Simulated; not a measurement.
Correlation energies from several functionals, in hartree. Species: Lr3+ [Rn] 5f14; Yb42+ [Ar] 3d10. Method: non-relativistic Kohn-Sham, r2SCAN, spin-polarised, spherical densities, point nucleus; meta-GGA in the generalised Kohn-Sham scheme; computed with a radial shooting solver on a logarithmic mesh with Libxc functionals. Every spin shell is full or empty, so the densities are truly spherical. Functionals are evaluated on that one density, not self-consistently.

functional	Lr3+	Yb42+
PW92	-10.981	-3.5527
VWN5	-11.024	-3.5646
PZ	-10.995	-3.5647
Wigner	-5.4645	-1.5591
Chachiyo	-10.872	-3.5305
PBE	-6.6229	-1.6502
PBEsol	-7.3640	-1.8979
LYP	-5.6297	-1.5598
P86	-7.4036	-2.1451
OP (B88)	-5.5639	-1.5730
TPSS	-6.6194	-1.6538
revTPSS	-6.6632	-1.6650
SCAN	-6.6754	-1.6334
r2SCAN	-6.6763	-1.6407
Tao-Mo	-6.5065	-1.5923

Time and hardware: of two timed runs behind this, the shorter took 0.21 s of wall time and the longer 0.48 s, on one thread (processor not recorded).
